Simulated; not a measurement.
Consider the formal exchange of groups at a C–B bond: `BB(C)Cl` + `CC(C)Cl` → `CCC(C)Cl` + `BBCl`.

Computed with an electronic-structure code on PBE0-D4/def2-TZVP structures; ΔE is electronic, products minus reactants. CBS: MP2 limit from def2 TZ/QZ plus the TZ coupled-cluster correction, frozen cores. Functionals use def2-TZVPP. B3LYP here is the variant with VWN-RPA as its local correlation; programs differ in this. HSE06 is defined as in plane-wave codes. One conformer a species, not always the lowest.

`BB(C)Cl`:

Z-matrix (Å, degrees):
```
C
B 1 1.555
H 1 1.093 2 112.7
H 1 1.099 2 106.8 3 116.6
H 1 1.092 2 113.8 3 -125.7
Cl 2 1.778 1 118.5 3 -34.3
B 2 1.658 1 131.1 3 148.0
H 7 1.199 2 121.3 1 -94.1
H 7 1.198 2 121.9 1 89.1
```

`CC(C)Cl`:

```xyz
11

C     0.848    0.563   -0.795
C    -0.222   -0.398   -0.332
C    -0.527   -0.286    1.144
Cl   -1.732   -0.105   -1.275
H     1.036    0.461   -1.864
H     0.552    1.594   -0.592
H     1.779    0.360   -0.258
H     0.056   -1.423   -0.583
H     0.375   -0.507    1.722
H    -0.856    0.726    1.392
H    -1.309   -0.986    1.441
```

`CCC(C)Cl`:

Cartesian coordinates in Å:
```
C -0.392 -1.365 1.335
C 0.346 -0.236 0.642
C -0.304 0.249 -0.638
C 0.518 1.289 -1.363
Cl -1.933 0.939 -0.280
H 0.145 -1.691 2.228
H -1.393 -1.053 1.636
H -0.496 -2.231 0.674
H 1.358 -0.564 0.375
H 0.465 0.617 1.318
H -0.510 -0.599 -1.295
H 1.488 0.864 -1.637
H 0.691 2.157 -0.723
H 0.018 1.625 -2.271
```

`BBCl`:

```xyz
6

B     0.828   -0.024    0.287
B    -0.755    0.174   -0.149
Cl   -1.448   -0.985   -1.266
H     1.720    0.480   -0.335
H     1.140   -0.687    1.235
H    -1.485    1.043    0.228
```

```tsv
level	ΔE (kJ/mol)	difference from CCSD(T)/CBS
LDA (SPW92)	57.1	5.5
PBE-D4	57.0	5.4
revPBE-D4	54.7	3.1
BLYP-D4	55.1	3.5
B97M-V	59.3	7.7
PBE0-D4	55.6	4.0
B3LYP-D4	54.5	2.9
r2SCAN0-D4	56.8	5.2
HSE06-D4	55.8	4.2
BHLYP-D4	52.9	1.3
CAM-B3LYP-D4	53.4	1.8
ωB97X-V	51.3	-0.3
ωB97M-V	53.8	2.2
B2PLYP	54.3	2.7
PBE-QIDH	53.9	2.3
PBE	58.2	6.6
revPBE	59.1	7.5
BLYP	57.6	6.0
r2SCAN	58.9	7.3
PBE0	56.6	5.0
B3LYP	56.2	4.6
r2SCANh	58.3	6.7
r2SCAN0	57.3	5.7
HSE06	56.8	5.2
BHLYP	53.8	2.2
CAM-B3LYP	54.4	2.8
LC-ωPBE	55.2	3.6
HF/def2-SVP	48.7	-2.9
MP2/def2-SVP	47.2	-4.4
CCSD(T)/def2-SVP	44.6	-7.0
HF/def2-TZVPP	50.0	-1.6
SCS-MP2/def2-TZVPP	49.2	-2.4
CCSD/def2-TZVPP	50.2	-1.4
CCSD(T)/def2-TZVPP	50.4	-1.2
HF/def2-QZVPP	49.9	-1.7
MP2/def2-QZVPP	52.5	0.9
SCS-MP2/def2-QZVPP	50.0	-1.6
HF/CBS(def2)	49.9	-1.7
MP2/CBS(def2)	53.0	1.4
CCSD/CBS(def2)	51.4	-0.2
CCSD(T)/CBS	51.6	0
```

Largest T1 diagnostic among the species: 0.012.

Leaving LDA and LC-ωPBE aside and taking each functional with its dispersion term where it has one, the values spread over 8.0 kJ/mol, from ωB97X-V to B97M-V. From BLYP to BHLYP (50 % exact exchange), in def2-TZVPP and without D4, ΔE moves by −3.8 kJ/mol. At CCSD(T), def2-SVP lies −7.0 kJ/mol from the extrapolated value and def2-TZVPP −1.2 kJ/mol.

CCSD(T)/CBS has its own doubt, a few kJ/mol and more with outer-core shells, so smaller differences from it don't rank the levels.

Wall-clock times of runs on species here (6 to 14 atoms): revPBE-D4/def2-TZVPP single point (4 runs), 1.1 to 3 s each; PBE-D4/def2-TZVPP single point (4 runs), 1.4 to 3.8 s each; CAM-B3LYP-D4/def2-TZVPP single point (4 runs), 1.6 to 4.6 s each; wB97X-V/def2-TZVPP single point (4 runs), 3.9 to 11 s each; PBE0-D4/def2-TZVP relaxation (4 runs), 14 to 60 s each; CCSD(T)/def2-TZVPP single point (4 runs), 9 s to 6.8 min each. They ran on 2 to 4 threads of Arm Neoverse V1 or Arm Neoverse V2. The hosts were shared, and the program was a development build.
